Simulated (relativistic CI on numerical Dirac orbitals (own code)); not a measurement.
**Ra LIII: q coefficients and field-shift factors**

Computed by Dirac-Coulomb-Breit CI, orbitals from a KLI potential per configuration, derivatives by finite differences, unscaled Slater integrals, QED left out (own radial code, finite nucleus).

Configurations in the expansion (outside the closed core [Ar] 3d10): 4s²4p⁶, 4s²4p⁵4d, 4s²4p⁵4f, 4s4p⁶4d, 4s4p⁶4f, 4p⁶4d², 4p⁵4d³, 4p⁵4d²4f. Double excitations out of closed p, d and f shells are left out; levels of such configurations are missing from the list, as are those of other unlisted configurations, and high levels can miss mixing partners.

With x = (α/α₀)² − 1 an excitation energy changes as ω = ω₀ + qx; K = 2q/ω₀ is the relative enhancement. Terms are leading LS components, so labels can repeat. The field-shift factor is F = δν/δ⟨r²⟩ for the transition from the lowest level.

Lowest level 4s²4p⁶ ¹S0.

```
        Level  ω₀ (cm⁻¹)   q (cm⁻¹)      K  F (GHz/fm²)
4s²4p⁵4d ³P°0    1608163     101200  0.126         34.3
4s²4p⁵4d ³P°1    1665414     115700  0.139         35.7
4s²4p⁵4d ³F°3    1687445     102800  0.122         31.7
4s²4p⁵4d ³D°2    1703252     103800  0.122         34.3
4s²4p⁵4d ³F°4    2040858     506800  0.497         52.8
4s²4p⁵4d ¹D°2    2067869     508200  0.492         57.2
4s²4p⁵4d ³D°3    2124072     507000  0.477         58.8
4s²4p⁵4d ¹P°1    2305770     537800  0.466         43.3
4s²4p⁵4d ³F°2    3567392  2.646e+06   1.48         -892
4s²4p⁵4d ¹P°1    3778071  2.623e+06   1.39         -869
4s²4p⁵4d ³P°2    3967564  3.053e+06   1.54         -862
4s²4p⁵4d ³F°3    3994191  3.055e+06   1.53         -868
 4s²4p⁵4f ³D1    4011261     590100  0.294         -168
```

At this charge energies of transitions that change n are usually good to better than 1 %, and those within a shell (Δn = 0) to a few per cent.
